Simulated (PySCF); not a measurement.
**EPR parameters of fac-MnCl3(PH3)3**

fac-MnCl3(PH3)3 (triplet state).
Cartesian coordinates in Å at the PBE0-D3(BJ)/def2-SVP level; atoms count from 1:
```
atom  x, y, z in Å
Mn1    0.521    0.464    0.499
Cl2    0.146    0.207    2.746
P3     0.581    0.614   -1.817
H4    -0.567    1.006   -2.559
H5     0.994   -0.485   -2.618
H6     1.497    1.597   -2.243
Cl7    2.752    0.213    0.227
P8    -1.816    0.660    0.541
H9    -2.244    1.555    1.539
H10   -2.643   -0.463    0.824
H11   -2.508    1.162   -0.594
Cl12   0.298    2.730    0.354
P13    0.684   -1.834    0.718
H14    1.603   -2.219    1.714
H15    1.118   -2.642   -0.369
H16   -0.451   -2.598    1.105
```

The species is `[PH3]->[Mn](<-[PH3])(<-[PH3])([Cl])([Cl])[Cl]` (fac-MnCl3(PH3)3) [triplet].

Level of theory: UKS PBE0, IGLO-III on Cl P, def2-TZVP with uncontracted s and p shells and three added tight s functions on Mn, pcH-1 on H, non-relativistic, mean-field spin-orbit, GIAO (PySCF). Isolated species at its PBE0-D3(BJ)/def2-SVP geometry, gas phase. Stability of the SCF solution: not tested.

```
g1, g2, g3 : 2.00409, 2.05767, 2.07708
g_iso      : 2.04628
Form of g  : rhombic: the two nearest values differ by 27 % of g3 − g1
⟨S²⟩       : 2.0471 (exact 2.0000)
D, E       : 13.493, 0.888 cm⁻¹
```

Isotropic coupling and dipolar principal values T1 to T3, in MHz; ρ(0) is the spin density at the nucleus:

```tsv
atom	isotope	a_iso	of which spin–orbit	T1	T2	T3	Mulliken spin population	ρ(0) (bohr⁻³)
Mn1	55Mn	-122.1	11.5	-125.8	6.0	119.8	2.16	-0.2417
Cl2	35Cl	3.3	0.9	-11.3	-1.3	12.7	0.02	0.0110
P3	31P	-83.5	0.2	-9.0	4.1	4.9	-0.07	-0.0924
H4	1H	-4.0	0.0	-2.4	-1.9	4.3	0.00	-0.0018
H5	1H	-4.2	0.0	-2.5	-1.9	4.4	0.00	-0.0019
H6	1H	3.3	0.0	-2.8	-2.3	5.1	0.01	0.0015
Cl7	35Cl	3.4	0.7	-13.5	3.1	10.5	0.04	0.0124
P8	31P	-81.8	0.1	-9.3	4.3	5.0	-0.07	-0.0904
H9	1H	2.6	0.0	-2.8	-2.2	5.0	0.01	0.0012
H10	1H	-4.4	0.0	-2.5	-1.9	4.4	0.00	-0.0020
H11	1H	-3.5	0.0	-2.4	-1.9	4.3	0.00	-0.0016
Cl12	35Cl	2.4	0.9	-11.6	-0.3	11.9	0.00	0.0071
P13	31P	-94.8	0.1	-8.2	3.7	4.4	-0.07	-0.1048
H14	1H	-2.1	0.0	-2.7	-2.1	4.8	0.00	-0.0010
H15	1H	-2.8	0.0	-2.5	-1.9	4.4	0.00	-0.0013
H16	1H	-2.9	0.0	-2.5	-2.0	4.4	0.00	-0.0013
```

The Mulliken spin populations are largest on Mn1 (+2.16), P8 (-0.07), P3 (-0.07) and P13 (-0.07). No atom but Mn1 exceeds +0.15. The positive populations add up to 2.23 and the negative ones to -0.23, together 2S = 2.

Hardware: Arm Neoverse V1, one thread, no GPU, on a shared host. Cost: 26 min (grids of density and orbitals included), 1.8 GiB resident at most.
